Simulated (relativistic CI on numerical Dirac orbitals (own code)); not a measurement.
**Level scheme of Fr75+**

Computed by Dirac-Coulomb-Breit CI, KLI orbitals optimised for each configuration, model QED, unscaled Slater integrals (own radial code, finite nucleus).

Configurations in the expansion (outside the closed core [Ne]): 3s², 3s3p, 3p², 3s3d, 3d², 3p3d, 3p4s, 3d4s, 3s4s, 3s4p, 3s4d, 3s4f, 3s5s, 3s5p, 3s5d, 4s², 3s5f, 3s5g, 3s6s, 3s6p, 3s6d. Levels of other configurations are missing.

| No. | Configuration | Term | J | E (eV) | % | Next component (%) | Landé g | Lifetime (s) |
| --- | --- | --- | --- | --- | --- | --- | --- | --- |
| 1 | 3s² | ¹S | 0 | 0.00 | 99 |  |  |  |
| 2 | 3s3p | ³P° | 0 | 183.03 | 100 |  |  |  |
| 3 | 3s3p | ³P° | 1 | 203.38 | 70 | 30 ¹P° | 1.323 | 3.41e-11 |
| 4 | 3p² | ³P | 0 | 434.93 | 68 | 32 ¹S |  | 5.32e-12 |
| 5 | 3s3p | ³P° | 2 | 990.36 | 100 |  | 1.479 | 4.11e-10 |
| 6 | 3s3p | ¹P° | 1 | 1036.49 | 70 | 30 ³P° | 1.131 | 8.50e-14 |
| 7 | 3p² | ¹D | 2 | 1218.58 | 51 | 25 ³P | 1.121 | 5.95e-13 |
| 8 | 3p² | ³P | 1 | 1223.99 | 100 |  | 1.481 | 1.17e-13 |
| 9 | 3s3d | ³D | 1 | 1252.65 | 100 |  | 0.482 | 1.45e-13 |
| 10 | 3s3d | ³D | 2 | 1273.92 | 58 | 19 ¹D | 1.117 | 7.52e-14 |
| 11 | 3s3d | ³D | 3 | 1427.96 | 100 |  | 1.314 | 1.79e-12 |
| 12 | 3p3d | ³F° | 2 | 1448.75 | 75 | 20 ¹D° | 0.742 | 1.36e-11 |
| 13 | 3s3d | ¹D | 2 | 1448.87 | 67 | 31 ³D | 1.041 | 9.82e-13 |
| 14 | 3p3d | ³D° | 1 | 1493.86 | 52 | 31 ¹P° | 0.809 | 1.11e-13 |
| 15 | 3p3d | ³P° | 2 | 1648.75 | 48 | 35 ³D° | 1.269 | 1.59e-12 |
| 16 | 3p3d | ³F° | 3 | 1653.30 | 49 | 29 ¹F° | 1.094 | 2.09e-12 |
| 17 | 3p² | ³P | 2 | 2039.41 | 65 | 34 ¹D | 1.307 | 5.87e-14 |
| 18 | 3p² | ¹S | 0 | 2063.82 | 68 | 32 ³P |  | 5.93e-14 |
| 19 | 3p3d | ³D° | 2 | 2273.72 | 52 | 23 ¹D° | 1.033 | 6.67e-14 |
| 20 | 3p3d | ³F° | 3 | 2285.87 | 50 | 37 ¹F° | 1.063 | 7.11e-14 |
| 21 | 3p3d | ³P° | 0 | 2286.21 | 100 |  |  | 6.47e-14 |
| 22 | 3p3d | ³P° | 1 | 2286.58 | 57 | 38 ³D° | 1.076 | 6.54e-14 |
| 23 | 3p3d | ³F° | 4 | 2434.72 | 100 |  | 1.231 | 1.27e-13 |
| 24 | 3p3d | ³P° | 2 | 2448.96 | 45 | 43 ¹D° | 1.211 | 1.11e-13 |
| 25 | 3p3d | ³D° | 3 | 2470.99 | 66 | 34 ¹F° | 1.201 | 1.11e-13 |
| 26 | 3p3d | ¹P° | 1 | 2487.18 | 63 | 26 ³P° | 1.059 | 1.02e-13 |
| 27 | 3d² | ³F | 2 | 2522.85 | 71 | 25 ¹D | 0.763 | 7.67e-14 |
| 28 | 3d² | ³P | 0 | 2556.80 | 66 | 34 ¹S |  | 7.10e-14 |
| 29 | 3d² | ³F | 3 | 2692.83 | 100 |  | 1.064 | 1.44e-13 |
| 30 | 3d² | ³P | 2 | 2707.46 | 50 | 27 ¹D | 1.155 | 1.35e-13 |

Energies count from the lowest computed level; ° marks odd parity; lifetimes are radiative, by E1, M1, E2, M2 decay to levels of this space only; some are left blank where a channel outside the calculation adds to the decay or the decay crosses a small, uncertain gap.

The mean weight of the leading LS term, summed over parents, in these 30 levels is 72 %, and that of the leading jj configuration (from the same eigenvectors) 98 %, so jj coupling describes them better and the LS labels are nominal.

At this charge energies of transitions that change n are usually good to better than 1 %, and those within a shell (Δn = 0) to a few per cent.

LS names give the leading component of a level, which can be under half, so a name can repeat, a term be missing and a line seem to break the LS rules.

The run behind this took 1.3 s (wall time) on one thread (processor not recorded).
